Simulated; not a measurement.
The structure below was handed to an optimiser as a first guess. HfF4, multiplicity 1.

```xyz
5

Hf     0.0112    -0.0352    -0.0058
F      1.2071     0.8563    -1.0988
F      0.8985    -1.0936     1.1015
F     -1.2213    -0.9345    -1.0034
F     -0.8955     1.2070     1.0065
```
Charge 0, spin multiplicity 1.

Calculation: PBE0/def2-TZVP with def2 ECPs, unrestricted.

After 4 energy evaluations the energy has fallen by 49.4 kJ/mol and the intended bonds are there, in a shape that is tetrahedral. The end point (Td): minimum.

Final geometry:
```xyz
5

Hf    -0.0001     0.0001    -0.0002
F      1.2293     0.8849    -1.1427
F      0.9411    -1.1833     1.1457
F     -1.2397    -0.9847    -1.0457
F     -0.9306     1.2830     1.0429
```

No other multiplicity that converged ends lower. At the end point <S²> = 0.00. Spin–orbit coupling is left out, which matters for heavy atoms. Bonds are judged by distance (1.2 times the sum of covalent radii, 1.32 for bridging hydrogen, 1.5 where pieces are held stiffly; atoms across a flat four-ring of two O, N, S or halogen bridges, and doubly bridged s-block atoms, are not joined).
